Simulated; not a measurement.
Results of a calculation; reference values are marked as such.
Np3+, configuration [Rn] 5f4. Level of theory: scalar-relativistic Kohn-Sham, r2SCAN, spin-polarised, spherical densities, finite nucleus; open shells are filled with parallel spins first (spin-orbit coupling, left out, can overturn this in heavy ions); meta-GGA in the generalised Kohn-Sham scheme; Fermi nuclear charge, rms radius 5.7436 fm (a radial shooting solver on a logarithmic mesh with Libxc functionals).

Normalised radial functions P(r) = r R(r), r in bohr:

```
   r/bohr * 6s down, o 6p up, + 5f up (the largest magnitude, 1, reaches the edge; | marks zero, & curves that meet)
0.0006291                             &*
0.0008526                             & *
 0.001156                             & *
 0.001566                             & *
 0.002122                             &  *
   0.0029                             &  *
  0.00393                             +o *
 0.005326                             +o  *
 0.007218                             +o *
 0.009782                             + &
  0.01326                             +* o
  0.01797                            *+   o
  0.02435                         *   +   o
    0.033                        *    +   o
  0.04473                         *   |+ o
  0.06062                             &+
  0.08281                        o    |  + *
   0.1122                       o     |     +*
   0.1521                           o | *      +
   0.2061                     *       |     o     +
   0.2794                    *        |        o +
   0.3786                             o   &
   0.5131                  o   +      |              *
   0.6954          +       o          |     *
   0.9425    +         *              |    o
    1.277  *   +                      |                    o
    1.745        *   +                |                       o
    2.365                   *+        |              o
    3.205                         + * |    o
    4.344                            +*o
    5.887                             &
    7.979                             &
```

6s down: eigenvalue -72.291 eV, 5 radial nodes at r = 0.0151, 0.0622, 0.160, 0.352, 0.764 bohr, <r> = 1.45 bohr, 90 % of the charge inside 2.06 bohr. 6p up: eigenvalue -48.092 eV, 4 radial nodes at r = 0.0586, 0.167, 0.383, 0.869 bohr, <r> = 1.73 bohr, 90 % of the charge inside 2.48 bohr. 5f up: eigenvalue -27.902 eV, 1 radial node at r = 0.428 bohr, <r> = 1.33 bohr, 90 % of the charge inside 2.12 bohr.

The run behind this took 0.23 s (wall time) on one thread (processor not recorded).
